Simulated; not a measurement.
A nucleus of charge 114.8 with 114 electrons, 114 electrons, occupied as [Rn] 5f14 6d10 7s2 7p2.

Method: Dirac Kohn-Sham, BLYP, spin-unpolarised, spherical densities, finite nucleus; open shells are shared between the two j in proportion to 2j + 1; Fermi nuclear charge, rms radius 6.1 fm (estimated from 0.836 A^(1/3) + 0.57 fm); computed with a radial shooting solver on a logarithmic mesh with Libxc functionals.

Energy parts (hartree):
total: -50732.6482
kinetic: 74626.8625
electron-nucleus: -142494.9914
Hartree: 17877.5942
exchange-correlation: -742.1135

Orbitals (lengths in bohr, moments of r in powers of bohr):
| orbital | occ. | eigenvalue (hartree) | <r^2> |
|---|---|---|---|
| 1s1/2 | 2 | -7530.243 | 0.0001288 |
| 2s1/2 | 2 | -1549.445 | 0.001818 |
| 2p1/2 | 2 | -1514.808 | 0.001150 |
| 2p3/2 | 4 | -1054.663 | 0.002297 |
| 3s1/2 | 2 | -417.8426 | 0.01210 |
| 3p1/2 | 2 | -399.8314 | 0.01048 |
| 3p3/2 | 4 | -288.0963 | 0.01645 |
| 3d3/2 | 4 | -258.8562 | 0.01200 |
| 3d5/2 | 6 | -240.4119 | 0.01350 |
| 4s1/2 | 2 | -121.0893 | 0.05443 |
| 4p1/2 | 2 | -112.0239 | 0.05245 |
| 4p3/2 | 4 | -79.92806 | 0.07630 |
| 4d3/2 | 4 | -65.62450 | 0.07207 |
| 4d5/2 | 6 | -60.59252 | 0.07873 |
| 4f5/2 | 6 | -41.85728 | 0.06680 |
| 4f7/2 | 8 | -40.36455 | 0.06970 |
| 5s1/2 | 2 | -32.44415 | 0.2086 |
| 5p1/2 | 2 | -28.29994 | 0.2148 |
| 5p3/2 | 4 | -18.93866 | 0.3081 |
| 5d3/2 | 4 | -12.85168 | 0.3436 |
| 5d5/2 | 6 | -11.55133 | 0.3755 |
| 6s1/2 | 2 | -6.51388 | 0.8412 |
| 6p1/2 | 2 | -4.95836 | 0.9451 |
| 5f5/2 | 6 | -4.31290 | 0.4943 |
| 5f7/2 | 8 | -4.02539 | 0.5180 |
| 6p3/2 | 4 | -2.88323 | 1.459 |
| 6d3/2 | 4 | -1.06788 | 2.330 |
| 6d5/2 | 6 | -0.89039 | 2.683 |
| 7s1/2 | 2 | -0.84972 | 4.802 |
| 7p1/2 | 0.666667 | -0.49761 | 6.902 |
| 7p3/2 | 1.33333 | -0.29188 | 12.74 |

The highest occupied level is 7p3/2 at -7.942 eV. The electron density at the nucleus is 4.525e+07 e/bohr^3. The density falls to 0.001 e/bohr^3 at r = 4.53 bohr. Summed over all electrons, <r^2> = 81.33 bohr^2, which gives a Langevin (diamagnetic) susceptibility term of -64.4 x 10^-6 cm^3/mol.

Cost: the calculation behind this took 0.28 s on one thread (processor not recorded).
